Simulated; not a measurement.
Ideal-gas functions of H3InNO (`[NH2][In][OH]`) radical at 800 K and 1 bar, from a frequency run at PBE0-D4/def2-TZVP.

Molar mass 147.85 g/mol, point group C1 (symmetry number 1), electronic degeneracy 2, moments of inertia 35.145, 100.624, 134.939 u Å². Harmonic wavenumbers (cm⁻¹, unscaled): 122, 196, 266, 461, 552, 594, 718, 773, 1536, 3502, 3612, 3893.

Use S(trans) = R[1.5 ln M + 2.5 ln T − 1.1517]; rotational temperatures θ = 24.2544 K / I; S(rot) = R[ln(√π/σ · √(T³/θAθBθC)) + 1.5]; for each mode x = 1.438777 ν̃/T, S = R[x/(eˣ − 1) − ln(1 − e⁻ˣ)] and H = RT x/(eˣ − 1); 1 cm⁻¹ = 0.0119627 kJ/mol; R = 8.31446 J/(mol·K).

Question: By hand: the entropy, in J/(mol·K).

Answer: Translation 191.7. Rotation: θ = 0.6901, 0.241, 0.1797 K, giving 115.2. Vibration, mode by mode: 20.94, 17.03, 14.52, 10.11, 8.71, 8.15, 6.74, 6.21, 2.09, 0.11, 0.09, 0.06, in all 94.8. Electronic 5.8. Sum 407.5 J/(mol·K).

Question: By hand: H − E and G − E in kJ/mol, counted from the electronic energy.

Answer: Zero-point energy ½ × 16225 × 0.0119627 = 97.0; thermal vibration 36.3; translation, rotation and pV give 4 RT = 26.6. H − E = 159.9 kJ/mol, and G − E = 159.9 − 800 × 407.5/1000 = -166.1 kJ/mol.

Vibration gives 23 % of the entropy, 20.9 J/(mol·K) of it from the mode under 150 cm⁻¹: soft modes count most, and the harmonic formula is weakest for them. The sum counts one conformer and one mirror image; others add a mixing term.

Wall-clock times of runs on this molecule (6 atoms): PBE0-D4/def2-TZVP relaxation, 21 s; PBE0-D4/def2-TZVP vibrational analysis, 47 s. They ran on 2 threads (processor not recorded). The program was a development build.
